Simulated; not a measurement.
All-electron atom: Pu XXXIV in [Kr] 4d10 4f14 5s1 (the NIST ground configuration).

Calculated with a radial shooting solver on a logarithmic mesh with Libxc functionals: scalar-relativistic Kohn-Sham, LDA (Slater exchange, VWN5 correlation), spin-polarised, spherical densities, finite nucleus; open shells are filled with parallel spins first (spin-orbit coupling, left out, can overturn this in heavy ions); Fermi nuclear charge, rms radius 5.8948 fm.

Energy parts (Ry):
part                        energy
total                  -58048.4555
kinetic                 68927.0970
electron-nucleus      -142874.6849
Hartree                 16772.3041
exchange-correlation     -873.1718

Orbitals (lengths in bohr, moments of r in powers of bohr; <r^-3> diverges for s and p1/2):
orbital  occ.  eigenvalue (Ry)  <1/r>      <r^2>  <r^-3>       <r^4>
1s up       1        -9048.982  127.3  0.0002467       -   1.750e-07
1s down     1        -9048.940  127.3  0.0002467       -   1.750e-07
2s up       1        -1766.494  30.05   0.003671       -  0.00002367
2s down     1        -1766.471  30.05   0.003671       -  0.00002367
2p up       3        -1471.292  24.83   0.003314   52080  0.00002195
2p down     3        -1471.271  24.83   0.003314   52080  0.00002195
3s up       1        -502.6538  11.08    0.02345       -   0.0008293
3s down     1        -502.6315  11.08    0.02345       -   0.0008293
3p up       3        -420.9990  9.616    0.02530   12790    0.001000
3p down     3        -420.9768  9.616    0.02530   12790    0.001000
3d up       5        -352.3992  8.904    0.02106    1397   0.0007704
3d down     5        -352.3774  8.904    0.02106    1397   0.0007703
4s up       1        -180.8616  4.890     0.1060       -     0.01596
4s down     1        -180.8224  4.891     0.1059       -     0.01594
4p up       3        -153.8328  4.298     0.1231    3498     0.02184
4p down     3        -153.7849  4.300     0.1230    3500     0.02179
4d up       5        -127.5223  3.908     0.1313   354.7     0.02598
4d down     5        -127.4657  3.911     0.1311   355.1     0.02588
4f up       7        -100.1640  3.600     0.1228   82.24     0.02530
4f down     7        -100.1066  3.603     0.1225   82.38     0.02514
5s up       1        -88.28219  2.461     0.3789       -      0.1937
5s down     0        -88.02043  2.465     0.3783       -      0.1932
5p up       0        -78.14041  2.219     0.4429    1174      0.2657
5p down     0        -77.86144  2.220     0.4426    1176      0.2657
6s up       0        -52.84817  1.505      1.007       -       1.337
6s down     0        -52.69193  1.499      1.012       -       1.349

The highest occupied level is 5s up at -1201.1 eV. The density falls to 0.001 e/bohr^3 at r = 1.21 bohr.

The run behind this took 0.25 s (wall time) on one thread (processor not recorded).
